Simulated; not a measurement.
A set of 12 reactions (hydrogenolysis), with CCSD(T)/CBS values in kJ/mol:

```
                                                  reaction      ΔE
                  `O=C[Se][GeH3]` + H₂ → `O=C[SeH]` + GeH₄    49.0
 `O[Si](O)(F)C[SiH2]Cl` + H₂ → `C[Si](O)(O)F` + `[SiH3]Cl`    -1.6
                     `C=C[SiH2]O` + H₂ → `C=C[SiH3]` + H₂O    69.2
           `[F][Ga]([F])[SeH]` + H₂ → `[F][GaH][F]` + H₂Se    77.0
                    `C/C(Cl)=C/CF` + H₂ → `C/C=C/CF` + HCl   -68.4
  `O=C=[N][GeH]([F])[Cl]` + H₂ → `[F][GeH2][Cl]` + `N=C=O`    32.5
                       `C=C=C(F)CC` + H₂ → `C=C=CCC` + H–F  -107.0
             `F[SiH]1CB1[SiH3]` + H₂ → `F[SiH]1BC1` + SiH₄    -1.4
                      `Cl[SiH2]CI` + H₂ → `[SiH3]CI` + HCl    78.5
`C[N](C)[In]([NH2])[NH2]` + H₂ → `[NH2][InH][NH2]` + `CNC`   -16.9
                            `[SiH]S` + H₂ → `[SiH2]` + H₂S   111.1
                           `OC1CB1F` + H₂ → `FB1CC1` + H₂O  -125.4
```

Computed with an electronic-structure code on PBE0-D4/def2-TZVP structures; ΔE is electronic, products minus reactants. CCSD(T)/CBS is the MP2 limit (def2-TZVPP, def2-QZVPP) plus CCSD(T) − MP2 in def2-TZVPP, frozen cores. Small cases extrapolate CCSD(T) itself. Double bonds are as drawn, so ΔE can hold a change between cis and trans. Functionals use def2-TZVPP. B3LYP here is the variant with VWN-RPA as its local correlation; programs differ in this. Elements past krypton have def2 core potentials. For Ga, Ge, I, In, Se outer-core shells are correlated without core-valence functions, which leaves a few kJ/mol of doubt a bond. Scalar relativity is left out up to krypton. One conformer a species, not always the lowest.

Question: Give the mean, mean absolute and largest difference (level minus CCSD(T)/CBS, kJ/mol) for: PBE-D4, r2SCAN-D4, B3LYP-D4, ωB97M-V, B2PLYP, PBE, r2SCAN, HF/def2-TZVPP, CCSD/def2-TZVPP, CCSD(T)/def2-TZVPP, HF/def2-QZVPP, MP2/def2-QZVPP, SCS-MP2/def2-QZVPP, HF/CBS(def2). (An estimate is asked.)

Answer: Computed: 
| level | mean | mean absolute | largest |
| --- | --- | --- | --- |
| PBE-D4 | 4.0 | 8.3 | 18.8 |
| r2SCAN-D4 | 4.2 | 6.8 | 18.5 |
| B3LYP-D4 | 0.3 | 4.7 | 14.2 |
| ωB97M-V | -1.3 | 5.1 | -16.3 |
| B2PLYP | -4.0 | 6.0 | -14.4 |
| PBE | -1.7 | 10.1 | -19.6 |
| r2SCAN | 2.7 | 6.6 | 18.2 |
| HF/def2-TZVPP | -20.9 | 20.9 | -44.2 |
| CCSD/def2-TZVPP | -7.3 | 7.3 | -15.9 |
| CCSD(T)/def2-TZVPP | -2.1 | 3.7 | -7.5 |
| HF/def2-QZVPP | -21.3 | 21.3 | -43.7 |
| MP2/def2-QZVPP | 5.4 | 6.7 | 9.0 |
| SCS-MP2/def2-QZVPP | -0.1 | 2.1 | 4.7 |
| HF/CBS(def2) | -21.4 | 21.4 | -43.7 |

The largest T1 diagnostic in the set is 0.018, for `N=C=O` (customary mark 0.02).

CCSD(T)/CBS is a level of theory with its own doubt, and the functionals carry their triple-zeta basis error, so these figures describe this set and don't rank the functionals.

Wall times of runs on species here (2 to 16 atoms): PBE-D4/def2-TZVPP single point (35 runs), 0.1 to 5.5 s each on 2 to 4 threads, plus one NVIDIA H100 GPU for 2 of the runs; r2SCAN-D4/def2-TZVPP single point (35 runs), 0.2 to 10 s each on 2 to 4 threads, plus one NVIDIA H100 GPU for 2 of the runs; PBE0-D4/def2-TZVP relaxation (35 runs), 0.15 to 65 s each on 2 to 4 threads, plus one NVIDIA H100 GPU for 3 of the runs; PBE0-D4/def2-TZVP vibrational analysis (30 runs), 0.15 s to 5.8 min each on 2 to 4 threads, plus one NVIDIA H100 GPU for 2 of the runs. They ran on various AMD EPYC, Arm Neoverse and Intel Xeon processors (where recorded). Some hosts and some GPUs were shared with other jobs. The program was a development build.
